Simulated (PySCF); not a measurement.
CH₆N₂O₂Si.
Atom-mapped SMILES: `[NH2:1][SiH:2]([NH2:3])[C:4](=[O:5])[OH:6]` (hydrogens: H7, H8 on N1; H9 on Si2; H10, H11 on N3; H12 on O6)

Cartesian coordinates in Å at the PBE0-D3(BJ)/def2-SVP level; atoms count from 1:
```
atom  x, y, z in Å
N1    -0.7294    1.4678   -0.4048
Si2   -0.4658    0.0033    0.4500
N3    -1.6052   -1.1775   -0.0462
C4     1.3742   -0.4180    0.0409
O5     1.8305   -1.5338    0.0548
O6     2.1398    0.6557   -0.2440
H7     0.0673    2.0671   -0.5880
H8    -1.5963    1.9868   -0.3350
H9    -0.5389   -0.0016    1.9457
H10   -1.7043   -1.4165   -1.0267
H11   -1.7810   -1.9771    0.5511
H12    3.0371    0.3195   -0.4157
```

Jobs on this species (12 atoms, 56 electrons) with PySCF (density fitting). Hardware of each: one thread of an Arm Neoverse V2, on a shared host. Other jobs ran on the host; a repeat could differ by tens of per cent or more. Peak memory is the resident size of the whole Python process, interpreter and libraries included.

```
                                                                 level and settings                                                          work  basis functions  SCF cycles  wall time  peak memory
                                                 PBE0-D3(BJ)/def2-SVP, grid level 1  geometry optimisation from a GFN2-xTB start shaken at random              118           ?          ?            ?
     delta-SCF UKS PBE, pcX-2 on the ionised atom, pcseg-1 elsewhere, spin-free X2C                                 ΔSCF core ionisation, 6 holes              160           ?          ?            ?
    delta-SCF UKS SCAN, pcX-1 on the ionised atom, pcseg-1 elsewhere, spin-free X2C                                 ΔSCF core ionisation, 6 holes              140         102       28 s     0.47 GiB
delta-SCF UKS SCAN, def2-TZVP on the ionised atom, pcseg-1 elsewhere, spin-free X2C                                 ΔSCF core ionisation, 6 holes              137         101       30 s     0.47 GiB
    delta-SCF UKS SCAN, pcX-2 on the ionised atom, pcseg-1 elsewhere, spin-free X2C                                 ΔSCF core ionisation, 6 holes              160         103       35 s     0.54 GiB
   delta-SCF UKS B3LYP, pcX-2 on the ionised atom, pcseg-1 elsewhere, spin-free X2C                                 ΔSCF core ionisation, 6 holes              160          97       43 s     0.61 GiB
 delta-SCF UKS SCAN, pcX-2 on the ionised atom, pcseg-1 elsewhere, non-relativistic                                 ΔSCF core ionisation, 6 holes              160         102       31 s     0.58 GiB
    delta-SCF UKS PBE0, pcX-2 on the ionised atom, pcseg-1 elsewhere, spin-free X2C                                 ΔSCF core ionisation, 6 holes              160          95       43 s     0.60 GiB
```

Q: Fill in the missing figures.

A: 
- PBE0-D3(BJ)/def2-SVP, grid level 1; geometry optimisation from a GFN2-xTB start shaken at random: 68 s, 0.50 GiB, 103 SCF cycles
- delta-SCF UKS PBE, pcX-2 on the ionised atom, pcseg-1 elsewhere, spin-free X2C; ΔSCF core ionisation, 6 holes: 22 s, 0.58 GiB, 103 SCF cycles

Q: What do all jobs in the table cost together?

A: About 5.0 min; the longest takes about 23 % of that, and about 3.1 times as long as the shortest.
